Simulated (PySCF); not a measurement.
Spectrum to structure. Method: TDDFT B3LYP/def2-SVPD, vertical, gas phase, core orbitals frozen in the response (PySCF). Geometries: PBE0-D3(BJ)/def2-SVP, one conformer each.

| state | E (eV) | f |
| --- | --- | --- |
| S1 | 7.00 | 0.016 |
| S2 | 7.74 | 0.0035 |
| S3 | 7.80 | 0.013 |
| S4 | 7.82 | 0.025 |
| S5 | 7.92 | 0.0057 |
| S6 | 8.08 | 0.021 |
| S7 | 8.17 | 0.085 |
| S8 | 8.47 | 0.0095 |
| S9 | 8.52 | 0.0019 |
| S10 | 8.57 | 0.0047 |

Question: Which candidate is it? All have the formula C4H11BO2.
A. `CC[C@H](C)B(O)O`
B. `C(CBOC)OC`
C. `O[BH2-][O+]1CCCC1`
D. `CCOBOCC`

Answer: A. Its S1 lies at 7.00 eV; the nearest of the others has S1 at 6.56 eV. S1 is HOMO→LUMO (98%). Löwdin shares by element: HOMO carbon 39% or more, boron 17%, oxygen 11% or more (atoms not listed hold the other 33%); LUMO boron 34%, oxygen 25%, hydrogen 12% or more (atoms not listed hold the other 29%). At the same level the other candidates give, for their lowest levels:
- `CCOBOCC`: 7.53 eV (f 0.011); 7.69 eV (f 0.040); 7.76 eV (f 0.136); 8.00 eV (f 0.002); 8.07 eV (f 0.010); T1 6.80 eV; HOMO -8.01, LUMO 0.36 eV
- `COBCCOC`: 6.13 eV (f 0.004); 6.52 eV (f 0.020); 6.58 eV (f 0.002); 7.00 eV (f 0.010); 7.36 eV (f 0.008); T1 6.09 eV; HOMO -7.03, LUMO -0.18 eV
- `O[BH2-][O+]1CCCC1`: 6.56 eV (f 0.002); 6.96 eV (f 0.001); 7.05 eV (f 0.028); 7.43 eV (f 0.000); 7.51 eV (f 0.027); T1 6.45 eV; HOMO -7.30, LUMO 0.04 eV

Conformer computed: `[CH3:1][CH2:2][C@H:3]([CH3:4])[B:5]([OH:6])[OH:7]`: C1–C2–C3–C4 -178°, C2–C3–B5–O6 -129°, H–O6–B5–C3 2°, H–O7–B5–C3 179°.
Triplets come from the Tamm–Dancoff approximation.


Time and hardware: 4 timed runs behind this (TDDFT B3LYP/def2-SVPD; inputs of 18 atoms) took 2.2 to 9 min of wall time each, on one thread of various Arm Neoverse processors. The hosts were shared with other jobs.
